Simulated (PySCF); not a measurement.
# Pu⁸⁷⁺: ionisation energy

Pu⁸⁷⁺ [He] 2s2 2p3 (4S) → Pu⁸⁸⁺ [He] 2s2 2p2 (3P), as a difference of total energies. Computed with PySCF 2.14 in an uncontracted even-tempered set (18 s from 78 bohr⁻², ratio 2.2; 13 p from 100 bohr⁻², ratio 2.2; 5 d from 370 bohr⁻², ratio 2.4; 5 f from 560 bohr⁻², ratio 2.4; 4 g from 840 bohr⁻², ratio 2.4), with scalar relativity by spin-free X2C-1e. Correlated levels: nothing frozen; virtual orbitals above 40 to 60 times the deepest correlated orbital energy dropped. The calculations carry no spin-orbit coupling.

```
                 method  ionisation energy (eV)
                    UHF                 29236.8
                    LDA                 29224.5
                    PBE                 29228.6
                   PBE0                 29231.0
                 r2SCAN                 29237.8
                   TPSS                 29229.3
                 PBEsol                 29225.7
    MP2 (all electrons)                 29237.4
SCS-MP2 (all electrons)                 29236.9
```

Spin-orbit coupling is strong in these open shells (close to jj coupling). The scalar numbers leave it out and a first-order estimate fails, so it can dominate the gap to the real levels.

For this ion Breit and QED terms and the two-electron picture change, all absent here, outweigh the differences among the correlated methods.

For comparison: 27840 ± 250 eV (theoretical estimate listed by NIST; NIST Atomic Spectra Database, ionization energies).
